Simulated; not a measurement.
The numbers below are computed, except where a source is named.
Species: Pt13+. Configuration: [Kr] 4d9 4f14 5s2 5p4 (not the ground configuration). Level of theory: scalar-relativistic Kohn-Sham, PBEsol, spin-polarised, spherical densities, finite nucleus; open shells are filled with parallel spins first (spin-orbit coupling, left out, can overturn this in heavy ions); Fermi nuclear charge, rms radius 5.427 fm (a radial shooting solver on a logarithmic mesh with Libxc functionals).

Radial electron density D(r) = 4 pi r^2 rho(r):

r (bohr)  D(r) (e/bohr)   spin D(r)
0.002148          28.72  -0.0000396
0.00282           40.40    0.000131
0.003672          54.53    0.000619
0.004819          71.20     0.00192
0.006275          87.53     0.00495
0.008237          101.2      0.0120
0.01073           107.6      0.0262
0.01408           105.5      0.0545
0.01833           98.36       0.102
0.02406           96.29       0.173
0.03158           109.9       0.253
0.04113           133.6       0.315
0.05398           145.5       0.371
0.07029           130.0       0.536
0.09226           112.1       0.960
0.1201            123.8        1.29
0.1577            133.2       0.751
0.2053            100.3     -0.0330
0.2695            73.11        1.17
0.3538            83.66        3.28
0.4606            74.59        2.76
0.6046            41.30        1.83
0.7873            20.97        2.93
1.033             10.34        2.82
1.346             3.056        1.07
1.766            0.3406       0.134
2.3             0.01233     0.00515

D(r) has 4 maxima, at r = 0.0114, 0.0527, 0.148, 0.380 bohr, and minima at 0.0222, 0.0953, 0.274 bohr, inside which lie 1.89, 11.05, 30.15 electrons.

Time and hardware: the calculation behind this took 0.38 s on one thread (processor not recorded).
